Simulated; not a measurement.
Starting geometry of a relaxation: [TeH3]+, start shape: T-shaped.

```xyz
4

Te    -0.4341     0.0000     0.0000
H     -0.4341     0.0000     1.7365
H     -0.4341     0.0000    -1.7365
H      1.3024     0.0000     0.0000
```
Charge +1, spin multiplicity 1.

The numbers are results of Hartree-Fock/def2-TZVP with def2 ECPs, restricted as run, not measurements.

After 6 energy evaluations the energy has fallen by 40.4 kcal/mol and the intended bonds are there, in a shape that is trigonal planar. The end point (D3h): first-order saddle, 1233i cm⁻¹. The lowest imaginary mode moves mainly H2, H3, H4.
Displaced along the imaginary mode, the structure relaxes by a further 46.7 kcal/mol and now the bonds are those of the previous point, in a shape that is pyramidal, angles summing to 281° (now against before: sorted bond angles differing by up to 26°). The end point (C3v): minimum.

Final geometry:
```xyz
4

Te     0.0000     0.5144     0.0000
H     -0.6937    -0.3699     1.2016
H     -0.6937    -0.3699    -1.2016
H      1.3875    -0.3699     0.0000
```

Bonds are judged by distance (1.2 times the sum of covalent radii, 1.32 for bridging hydrogen, 1.5 where pieces are held stiffly; atoms across a flat four-ring of two O, N, S or halogen bridges, and doubly bridged s-block atoms, are not joined).
